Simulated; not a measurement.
`C/N=[C](\C)[GaH2]` and `C/N=C(\C)[SiH3]` differ in one atom or group.

PBE0-D4/def2-TZVP geometries, multiplicity 1.

Scalar relativity is left out up to krypton.

| property | `C/N=[C](\C)[GaH2]` |
| --- | --- |
| HOMO energy (PBE0/def2-TZVPP) / eV | -6.44 |
| HOMO energy (PBE/def2-TZVPP) / eV | -5.13 |
| HOMO–LUMO gap (PBE/def2-TZVPP) / eV | 2.47 |
| size of the dipole moment (PBE/def2-TZVPP) / D | 2.10 |
| LUMO energy (PBE0/def2-TZVPP) / eV | -1.82 |
| HOMO–LUMO gap (ωB97M-V/def2-TZVPP) / eV | 8.64 |

(1) What does the change do to each property? (Estimate.)

## Answers

(1) Computed: 
```json
{"property": "HOMO energy (PBE0/def2-TZVPP) / eV", "`C/N=C(\\C)[SiH3]`": "-6.84", "shift": "-0.40"}
{"property": "HOMO energy (PBE/def2-TZVPP) / eV", "`C/N=C(\\C)[SiH3]`": "-5.43", "shift": "-0.30"}
{"property": "HOMO–LUMO gap (PBE/def2-TZVPP) / eV", "`C/N=C(\\C)[SiH3]`": "3.77", "shift": "1.30"}
{"property": "size of the dipole moment (PBE/def2-TZVPP) / D", "`C/N=C(\\C)[SiH3]`": "2.11", "shift": "0.01"}
{"property": "LUMO energy (PBE0/def2-TZVPP) / eV", "`C/N=C(\\C)[SiH3]`": "-0.60", "shift": "1.22"}
{"property": "HOMO–LUMO gap (ωB97M-V/def2-TZVPP) / eV", "`C/N=C(\\C)[SiH3]`": "10.74", "shift": "2.10"}
```

With PBE0 the HOMO falls by 0.40 eV and the LUMO rises by 1.22 eV, so the gap widens by about 1.62 eV. PBE moves the HOMO by -0.30 eV and ωB97M-V by -0.47 eV. Dipoles are sizes alone; their direction can turn.

Positive LUMOs are unbound, so they and the gaps depend on the basis.

Wall times of runs on species here (13 to 14 atoms): PBE0-D4/def2-TZVPP single point (2 runs), 3.1 to 3.5 s each on 2 to 4 threads, plus one NVIDIA H100 GPU for one of the runs; PBE0-D4/def2-TZVP relaxation (2 runs), 41 to 54 s each on 2 to 4 threads, plus one NVIDIA H100 GPU for one of the runs. They ran on AMD EPYC 7R13 or Arm Neoverse V1. The hosts and some GPUs were shared with other jobs. The program was a development build.
